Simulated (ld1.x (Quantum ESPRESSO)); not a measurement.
**Varying the PAW potential for U**

Base potential:

| Property | Result |
| --- | --- |
| Element | uranium (U) |
| Generator | ld1.x (Quantum ESPRESSO) 7.5 |
| Type | PAW |
| Functional | PBE |
| Relativity | fully relativistic |
| Frozen core | [Xe] 4f14 |
| Valence charge | 24 |
| Reference configuration | 5d10 5f3 6s2 6p6 6d1 7s1.5 7p0.5 |
| Partial waves | 6s (bound): rcut 2.15, rcutus 2.55 bohr; 7s (bound): rcut 2.15, rcutus 2.55 bohr; 6p (bound): rcut 2.35, rcutus 2.65 bohr; 7p (bound): rcut 2.35, rcutus 2.65 bohr; 5d (bound): rcut 1.15, rcutus 1.60 bohr; 6d (bound): rcut 1.15, rcutus 1.60 bohr; 5f (bound): rcut 1.50, rcutus 1.65 bohr; 5f channel at 1.3 Ry: rcut 1.50, rcutus 1.65 bohr |
| Local potential | all-electron potential smoothed inside 2.20 bohr (lloc = -1) |
| Core correction | a·sin(br)/r model core inside 1.35 bohr |
| Augmentation charge | PSQ, radius 1.30 bohr |

Open shells are filled in proportion to 2j + 1 (rel_dist='average').

All-electron outer shells of the reference configuration (PBE, scalar-relativistic, ld1.x):

| shell | level (eV) | outermost node (bohr) | outermost maximum (bohr) |
| --- | --- | --- | --- |
| 5s | -311.00 | 0.37 | 0.63 |
| 5p | -207.92 | 0.41 | 0.71 |
| 5d | -99.69 | 0.43 | 0.80 |
| 6s | -48.58 | 0.78 | 1.35 |
| 6p | -23.96 | 0.89 | 1.61 |
| 7s | -4.68 | 1.75 | 3.46 |
| 5f | -4.05 | 0.44 | 1.05 |
| 6d | -2.88 | 1.07 | 2.38 |
| 7p | -1.49 | 2.21 | 4.91 |

Cutoffs, loose and tight: the cutoffs (Ry, on a coarse ladder) from which the occupation-weighted sum of valence levels, in a spherical-Bessel basis at the reference potential, stays within 10 and 1 mRy of its value at 400 Ry. They do not see the model core or the augmentation charge, which bear on the density cutoff. Test errors are all-electron minus pseudo excitation energies from the reference, over the configurations 5d10 5f3 6s2 6p6 6d1 7s2 7p0; 5d10 5f3 6s2 6p6 6d1 7s1 7p0; 5d10 5f3 6s2 6p6 6d1 7s0 7p0; 5d10 5f4 6s2 6p6 6d0 7s2 7p0; 5d10 5f3 6s2 6p6 6d0 7s2 7p1; 5d10 5f3 6s2 6p6 6d1 7s1 7p1; 5d10 5f2 6s2 6p6 6d1 7s2 7p0. A dash means not determined; rows that change the core or the reference have their own tests. The largest error is taken over the tests solved by every variant that gives reliable tests at all: 5d10 5f3 6s2 6p6 6d1 7s0 7p0; 5d10 5f3 6s2 6p6 6d1 7s1 7p0; 5d10 5f3 6s2 6p6 6d1 7s2 7p0.

Cutoffs are not given where the Bessel-basis levels miss the radial ones by over 6 mRy, ghosts where they miss by over 20 mRy; a channel whose overlap is not positive is not tested.

```tsv
change	outcome	bound ghosts	largest test error (meV)
base	generated	not determined	0.0
local potential all-electron potential smoothed inside 1.45 bohr (lloc = -1)	generated	not determined	+0.3
waves 6p (bound): rcut 2.04, rcutus 2.16 bohr; 7p (bound): rcut 2.04, rcutus 2.16 bohr	generated	not determined	-0.1
reference 5d10 5f3 6s2 6p6 6d1 7s2 7p0	generated	not determined	+16
local potential all-electron potential smoothed inside 1.62 bohr (lloc = -1)	generated	not determined	-0.1
waves 5d (bound): rcut 1.08, rcutus 1.14 bohr; 6d (bound): rcut 1.08, rcutus 1.14 bohr	failed: new_paw_hamiltonian: negative rho	–	–
augmentation PSQ, radius 1.05 bohr	failed: new_paw_hamiltonian: negative rho	–	–
```

Cost: 7 timed runs behind this (2 unconverged or failed) lasted 0.27 to 7.4 s of wall time each (median 4.8 s), on one thread (processor not recorded).
